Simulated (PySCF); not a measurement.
Isomers of C6H11FO2Si, mass 162.051 u with the commonest isotopes. The calculation used PBE0/pcSseg-1 in PySCF (dipole) on a GFN2-xTB geometry, gas phase. One conformer each, none proved a minimum here; rigid rotors.

Task: Order these by out-of-plane moment Σ m c² = (Ia + Ib − Ic)/2, largest first.
A. `[CH3:1][C:2](=[O:3])/[CH:4]=[C:5](\[CH3:6])[O:7][SiH2:8][CH2:9][F:10]` with C1–C2–C4–C5 180°, C4–C5–O7–Si8 171°, C5–O7–Si8–C9 -69°, O7–Si8–C9–F10 75°
B. `[CH3:1][O:2][Si@@H:3]([F:4])[C@H:5]1[CH2:6][C@@H:7]1[CH2:8][CH:9]=[O:10]` with C1–O2–Si3–F4 57°, O2–Si3–C5–C6 -25°, C6–C7–C8–C9 -151°, C7–C8–C9–O10 2°
C. `[CH3:1][O:2][CH2:3][Si@@H:4]1[CH2:5][O:6][CH:7]=[CH:8][C@H:9]1[F:10]` with C1–O2–C3–Si4 179°, O2–C3–Si4–C5 49°, C3–Si4–C5–O6 -168°, Si4–C5–O6–C7 37°, C5–O6–C7–C8 -7°, C7–C8–C9–F10 -144°
D. `[F:1][C@@H:2]1[CH2:3][C@@H:4]1[CH2:5][O:6][C@H:7]1[O:8][CH2:9][SiH2:10]1` with C3–C4–C5–O6 78°, C4–C5–O6–C7 78°, C5–O6–C7–O8 58°, F1–C2–C3–C4 -109°, C2–C3–C4–C5 109°, O6–C7–O8–C9 94°, C7–O8–C9–Si10 14°
E. `[CH3:1][CH:2]([CH3:3])[C:4]1=[C:5]([O:6][SiH2:7][OH:8])[C@@H:9]1[F:10]` with C1–C2–C4–C5 121°, C4–C5–O6–Si7 -160°, C5–O6–Si7–O8 40°, O6–Si7–O8–H -28°
F. `[CH3:1][C:2](=[O:3])/[CH:4]=[C:5](\[CH2:6][CH2:7][F:8])[SiH2:9][OH:10]` with C1–C2–C4–C5 -167°, C4–C5–C6–C7 -83°, C5–C6–C7–F8 -66°, C4–C5–Si9–O10 108°, C5–Si9–O10–H 35°
G. `[CH2:1]=[CH:2][C@@:3]1([CH3:4])[O:5][SiH2:6][O:7][CH2:8][C@@H:9]1[F:10]` with C1–C2–C3–C4 -119°, C2–C3–O5–Si6 92°, C3–O5–Si6–O7 -12°, O5–Si6–O7–C8 26°, Si6–O7–C8–C9 3°
H. `[F:1][C@@H:2]1[CH2:3][C@@H:4]1[CH2:5][O:6][C@@H:7]1[O:8][CH2:9][SiH2:10]1` with C3–C4–C5–O6 100°, C4–C5–O6–C7 -74°, C5–O6–C7–O8 -59°, F1–C2–C3–C4 -108°, C2–C3–C4–C5 108°, O6–C7–O8–C9 -94°, C7–O8–C9–Si10 -14°

Result: G (128.68 u·Å²), B (126.80 u·Å²), C (69.85 u·Å²), H (68.58 u·Å²), A (61.54 u·Å²), E (59.04 u·Å²), F (50.27 u·Å²), D (49.03 u·Å²).

Task: Order these by rotational constant C, largest first.
A. `[CH3:1][O:2][Si@@H:3]([F:4])[C@H:5]1[CH2:6][C@@H:7]1[CH2:8][CH:9]=[O:10]` with C1–O2–Si3–F4 57°, O2–Si3–C5–C6 -25°, C6–C7–C8–C9 -151°, C7–C8–C9–O10 2°
B. `[CH3:1][CH:2]([CH3:3])[C:4]1=[C:5]([O:6][SiH2:7][OH:8])[C@@H:9]1[F:10]` with C1–C2–C4–C5 121°, C4–C5–O6–Si7 -160°, C5–O6–Si7–O8 40°, O6–Si7–O8–H -28°
C. `[CH3:1][C:2](=[O:3])/[CH:4]=[C:5](\[CH3:6])[O:7][SiH2:8][CH2:9][F:10]` with C1–C2–C4–C5 180°, C4–C5–O7–Si8 171°, C5–O7–Si8–C9 -69°, O7–Si8–C9–F10 75°
D. `[CH2:1]=[CH:2][C@@:3]1([CH3:4])[O:5][SiH2:6][O:7][CH2:8][C@@H:9]1[F:10]` with C1–C2–C3–C4 -119°, C2–C3–O5–Si6 92°, C3–O5–Si6–O7 -12°, O5–Si6–O7–C8 26°, Si6–O7–C8–C9 3°
E. `[CH3:1][C:2](=[O:3])/[CH:4]=[C:5](\[CH2:6][CH2:7][F:8])[SiH2:9][OH:10]` with C1–C2–C4–C5 -167°, C4–C5–C6–C7 -83°, C5–C6–C7–F8 -66°, C4–C5–Si9–O10 108°, C5–Si9–O10–H 35°
F. `[CH3:1][O:2][CH2:3][Si@@H:4]1[CH2:5][O:6][CH:7]=[CH:8][C@H:9]1[F:10]` with C1–O2–C3–Si4 179°, O2–C3–Si4–C5 49°, C3–Si4–C5–O6 -168°, Si4–C5–O6–C7 37°, C5–O6–C7–C8 -7°, C7–C8–C9–F10 -144°
G. `[F:1][C@@H:2]1[CH2:3][C@@H:4]1[CH2:5][O:6][C@@H:7]1[O:8][CH2:9][SiH2:10]1` with C3–C4–C5–O6 100°, C4–C5–O6–C7 -74°, C5–O6–C7–O8 -59°, F1–C2–C3–C4 -108°, C2–C3–C4–C5 108°, O6–C7–O8–C9 -94°, C7–O8–C9–Si10 -14°

Result: D (1001 MHz), F (607.6 MHz), A (580.4 MHz), E (550.0 MHz), B (510.5 MHz), G (494.7 MHz), C (444.2 MHz).

Task: Order these by rotational constant B, largest first.
A. `[CH3:1][C:2](=[O:3])/[CH:4]=[C:5](\[CH3:6])[O:7][SiH2:8][CH2:9][F:10]` with C1–C2–C4–C5 180°, C4–C5–O7–Si8 171°, C5–O7–Si8–C9 -69°, O7–Si8–C9–F10 75°
B. `[CH2:1]=[CH:2][C@@:3]1([CH3:4])[O:5][SiH2:6][O:7][CH2:8][C@@H:9]1[F:10]` with C1–C2–C3–C4 -119°, C2–C3–O5–Si6 92°, C3–O5–Si6–O7 -12°, O5–Si6–O7–C8 26°, Si6–O7–C8–C9 3°
C. `[CH3:1][O:2][CH2:3][Si@@H:4]1[CH2:5][O:6][CH:7]=[CH:8][C@H:9]1[F:10]` with C1–O2–C3–Si4 179°, O2–C3–Si4–C5 49°, C3–Si4–C5–O6 -168°, Si4–C5–O6–C7 37°, C5–O6–C7–C8 -7°, C7–C8–C9–F10 -144°
D. `[F:1][C@@H:2]1[CH2:3][C@@H:4]1[CH2:5][O:6][C@H:7]1[O:8][CH2:9][SiH2:10]1` with C3–C4–C5–O6 78°, C4–C5–O6–C7 78°, C5–O6–C7–O8 58°, F1–C2–C3–C4 -109°, C2–C3–C4–C5 109°, O6–C7–O8–C9 94°, C7–O8–C9–Si10 14°
E. `[CH3:1][C:2](=[O:3])/[CH:4]=[C:5](\[CH2:6][CH2:7][F:8])[SiH2:9][OH:10]` with C1–C2–C4–C5 -167°, C4–C5–C6–C7 -83°, C5–C6–C7–F8 -66°, C4–C5–Si9–O10 108°, C5–Si9–O10–H 35°
F. `[CH3:1][O:2][Si@@H:3]([F:4])[C@H:5]1[CH2:6][C@@H:7]1[CH2:8][CH:9]=[O:10]` with C1–O2–Si3–F4 57°, O2–Si3–C5–C6 -25°, C6–C7–C8–C9 -151°, C7–C8–C9–O10 2°
G. `[CH3:1][CH:2]([CH3:3])[C:4]1=[C:5]([O:6][SiH2:7][OH:8])[C@@H:9]1[F:10]` with C1–C2–C4–C5 121°, C4–C5–O6–Si7 -160°, C5–O6–Si7–O8 40°, O6–Si7–O8–H -28°
H. `[F:1][C@@H:2]1[CH2:3][C@@H:4]1[CH2:5][O:6][C@@H:7]1[O:8][CH2:9][SiH2:10]1` with C3–C4–C5–O6 100°, C4–C5–O6–C7 -74°, C5–O6–C7–O8 -59°, F1–C2–C3–C4 -108°, C2–C3–C4–C5 108°, O6–C7–O8–C9 -94°, C7–O8–C9–Si10 -14°

Result: B (1233 MHz), C (763.1 MHz), E (726.4 MHz), F (594.3 MHz), G (569.2 MHz), H (510.2 MHz), A (483.1 MHz), D (472.4 MHz).

```csv
SMILES,point group,Ia (u·Å²),Ib (u·Å²),Ic (u·Å²),κ,μa (D),μb (D),μc (D)
CC(C)C1=C(O[SiH2]O)[C@@H]1F,C1,220.20,887.88,989.99,-0.93,1.38,1.26,0.69
F[C@@H]1C[C@@H]1CO[C@@H]1OC[SiH2]1,C1,168.12,990.64,1021.60,-0.99,1.48,1.58,0.93
CC(=O)/C=C(\CCF)[SiH2]O,C1,323.61,695.77,918.83,-0.65,1.43,0.68,0.59
CC(=O)/C=C(\C)O[SiH2]CF,C1,214.74,1046.18,1137.83,-0.96,2.68,3.01,0.71
C=C[C@@]1(C)O[SiH2]OC[C@@H]1F,C1,352.05,409.95,504.65,0.07,1.64,0.25,1.67
COC[Si@@H]1COC=C[C@H]1F,C1,309.21,662.30,831.82,-0.70,2.78,1.23,0.19
CO[Si@@H](F)[C@H]1C[C@@H]1CC=O,C1,273.87,850.43,870.70,-0.98,1.43,1.39,1.65
F[C@@H]1C[C@@H]1CO[C@H]1OC[SiH2]1,C1,156.64,1069.83,1128.42,-0.98,1.51,1.37,0.96
```

Cost: 8 timed runs behind this (PBE0/pcSseg-1 NMR shielding; inputs of 21 atoms) took 49 s to 1.7 min of wall time each (median 91 s), on one thread of various Arm Neoverse processors. The hosts were shared with other jobs.
